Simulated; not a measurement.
Correlation energies from several functionals, in hartree. Species: Tc2+ [Kr] 4d5; Ag [Kr] 4d10 5s1; Rn [Rn]; Ho60+ [He] 2s2 2p3. Method: non-relativistic Kohn-Sham, exchange-only LDA, spin-polarised, spherical densities, point nucleus; computed with a radial shooting solver on a logarithmic mesh with Libxc functionals. Every spin shell is full or empty, so the densities are truly spherical. Functionals are evaluated on that one density, not self-consistently.

functional,Tc2+,Ag,Rn,Ho60+
PW92,-3.8566,-4.4377,-8.9884,-0.89940
VWN5,-3.8745,-4.4573,-9.0240,-0.90161
PZ,-3.8485,-4.4352,-8.9989,-0.88391
Wigner,-2.0890,-2.4899,-4.6449,-0.30122
Chachiyo,-3.7998,-4.3775,-8.8918,-0.87555
P86,-2.3822,-2.7976,-5.9786,-0.58576
PW91,-2.2805,-2.6664,-5.7020,-0.31183
TPSS,-2.1033,-2.4691,-5.3168,-0.23559
revTPSS,-2.1293,-2.5002,-5.3626,-0.23952
r2SCAN,-2.1126,-2.4886,-5.3653,-0.24401
B95,-2.5469,-2.9915,-6.6031,-0.42382
Tao-Mo,-2.0223,-2.3821,-5.2000,-0.20368

Timing: 4 timed runs behind this took 0.11 to 0.41 s of wall time each, on one thread (processor not recorded).
